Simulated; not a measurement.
Reactions of `FCOC(F)[SiH3]`.

Computed with an electronic-structure code on PBE0-D4/def2-TZVP structures; ΔE is electronic, products minus reactants. CCSD(T)/CBS is the MP2 limit (def2-TZVPP, def2-QZVPP) plus CCSD(T) − MP2 in def2-TZVPP, frozen cores. This one scheme is used for every species, atoms too. Functionals use def2-TZVPP. B3LYP here is the variant with VWN-RPA as its local correlation; programs differ in this. Open shells (•) are unrestricted, without spin–orbit coupling. Spin–orbit coupling would lower the free atoms: a little for C, F, O, Si. Elements past krypton have def2 core potentials. For In, Sn outer-core shells are correlated without core-valence functions, so the limit isn't a true one: a few kJ/mol of doubt a bond, and 10 to 20 or more in all where bonds break to atoms. One conformer a species, not always the lowest.

| reaction | CCSD(T)/CBS(def2) (eV) |
| --- | --- |
| `FCOC(F)[SiH3]` + H₂ → `FCOCF` + SiH₄ | ? |
| `FCOC(F)[SiH3]` + `OB(O)[SiH3]` → `OB([SiH3])OCF` + `OC(F)[SiH3]` | ? |
| `FCOC(F)[SiH3]` + `[OH][In]([Cl])[O][SiH3]` → `[SiH3][O][In]([Cl])[O][SiH3]` + `FCOCF` | -1.35 |
| `FCOC(F)[SiH3]` + NH₃ → `NC(F)OCF` + SiH₄ | -0.06 |
| `FCOC(F)[SiH3]` → 2 C• + 2 F• + 6 H• + O• + Si• | 44.79 |
| `FCOC(F)[SiH3]` + `[SH][SnH3]` → `[SiH3][S][SnH3]` + `FCOCF` | -0.98 |
| `FCOC(F)[SiH3]` → `[CH]F` + `OC(F)[SiH3]` | 3.74 |
| `FCOC(F)[SiH3]` + HCl → `FC([SiH3])Cl` + `OCF` | 0.08 |
| `FCOC(F)[SiH3]` + `[SiH3]CS` → `FCSC[SiH3]` + `OC(F)[SiH3]` | ? |
| `FCOC(F)[SiH3]` + `O[Si]F` → `F[Si]O[SiH3]` + `FCOCF` | -1.31 |

Q: Fill in the missing values. (An estimate is asked.)

A: The calculation gave: `FCOC(F)[SiH3]` + H₂ → `FCOCF` + SiH₄: -0.51 eV; `FCOC(F)[SiH3]` + `OB(O)[SiH3]` → `OB([SiH3])OCF` + `OC(F)[SiH3]`: +0.10 eV; `FCOC(F)[SiH3]` + `[SiH3]CS` → `FCSC[SiH3]` + `OC(F)[SiH3]`: -0.07 eV.

Largest T1 diagnostic: 0.018, for `[CH]F`.

Wall-clock times of runs on species here (2 to 12 atoms): PBE0-D4/def2-TZVPP single point (21 runs), 0.05 to 18 s each; PBE0-D4/def2-TZVP vibrational analysis (17 runs), 0.15 s to 4.5 min each. They ran on 2 to 4 threads of various AMD EPYC, Arm Neoverse and Intel Xeon processors (where recorded). Some hosts were shared with other jobs. The program was a development build.
